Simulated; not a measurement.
All numbers were calculated with an electronic-structure code.

A structure relaxed at PBE0-D4/def2-TZVP, charge 0, multiplicity 1:

Cartesian coordinates in Å:
```
C 0.4194 -2.1615 -1.9891
O -0.3255 -1.7394 -0.8717
In -0.0001 -0.0007 -0.0007
O -1.0738 0.5360 1.5634
C -2.0820 -0.2918 2.0925
O 1.3982 1.2037 -0.6947
C 1.6627 2.4534 -0.1032
H 1.4902 -2.2616 -1.7714
H 0.0471 -3.1461 -2.2909
H 0.3150 -1.4871 -2.8484
H -1.6959 -1.2546 2.4502
H -2.5302 0.2258 2.9470
H -2.8821 -0.5002 1.3710
H 0.7966 3.1267 -0.1283
H 1.9887 2.3678 0.9411
H 2.4716 2.9296 -0.6669
```

**Question.** Give its formula and SMILES.

**Answer.** C3H9InO3, `C[O][In]([O]C)[O]C`.

**Question.** Point group (tolerance 0.08 Å, 0.16 Å for H)?

**Answer.** C3h.

**Question.** Summarise the bond lengths by kind.

**Answer.** 3 × C–O 1.408 Å; 9 × C–H 1.095 to 1.097 Å; 3 × In–O 1.972 Å.

Wall-clock time of a run on this molecule: PBE0-D4/def2-TZVP vibrational analysis, 3.6 min. It ran on one NVIDIA H100 GPU, with 2 threads of AMD EPYC 7R13. Shared host and GPU; development build.
